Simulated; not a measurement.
Results of a calculation; reference values are marked as such.
Fr XXX, configuration [Kr] 4d10 4f12.

Code: a radial shooting solver on a logarithmic mesh with Libxc functionals. Model: scalar-relativistic Kohn-Sham, r2SCAN, spin-polarised, spherical densities, finite nucleus; open shells are filled with parallel spins first (spin-orbit coupling, left out, can overturn this in heavy ions); meta-GGA in the generalised Kohn-Sham scheme; Fermi nuclear charge, rms radius 5.6951 fm.

Energy parts (Ry):
| part | energy |
|---|---|
| total | -47723.0106 |
| kinetic | 54996.4493 |
| electron-nucleus | -116113.8398 |
| Hartree | 14184.7324 |
| exchange-correlation | -790.3526 |

Orbitals (lengths in bohr, moments of r in powers of bohr; <r^-3> diverges for s and p1/2; r(max) is where P^2 peaks):
orbital,occ.,eigenvalue (Ry),<r>,<1/r>,r(max),<r^-3>
1s down,1,-7519.686,0.01480,111.3,0.008953,-
1s up,1,-7519.685,0.01480,111.3,0.008953,-
2s up,1,-1430.249,0.06219,26.23,0.05250,-
2s down,1,-1430.246,0.06219,26.23,0.05250,-
2p up,3,-1219.194,0.05717,22.51,0.04425,37640
2p down,3,-1219.190,0.05717,22.51,0.04425,37640
3s up,1,-400.6913,0.1601,9.729,0.1481,-
3s down,1,-400.4625,0.1601,9.734,0.1480,-
3p up,3,-340.9116,0.1631,8.665,0.1494,8983
3p down,3,-340.6745,0.1630,8.669,0.1494,8994
3d up,5,-284.5045,0.1481,8.080,0.1220,1044
3d down,5,-284.3246,0.1480,8.084,0.1220,1045
4s up,1,-142.3451,0.3451,4.278,0.3292,-
4s down,1,-142.0204,0.3453,4.273,0.3293,-
4p up,3,-122.3044,0.3666,3.839,0.3480,2388
4p down,3,-122.0010,0.3669,3.835,0.3481,2381
4d up,5,-100.6100,0.3771,3.501,0.3500,256.4
4d down,5,-100.3047,0.3775,3.496,0.3502,255.5
4f up,7,-77.40392,0.3678,3.198,0.3041,58.10
4f down,5,-77.05556,0.3685,3.194,0.3044,57.96

The highest occupied level is 4f down at -1048.4 eV. The spin density at the nucleus is -20.40 e/bohr^3 (1s 0.06, 2s -3.56, 3s -61.20, 4s 44.30). Spin moment in Bohr magnetons: 2. The density falls to 0.001 e/bohr^3 at r = 1.19 bohr. Summed over all electrons, <r^2> = 5.226 bohr^2, which gives a Langevin (diamagnetic) susceptibility term of -4.14 x 10^-6 cm^3/mol. The electron density at the nucleus is 4.45e+06 e/bohr^3 (large components only).

Cost: the calculation behind this needed 0.2 s (wall time) on one thread (processor not recorded).
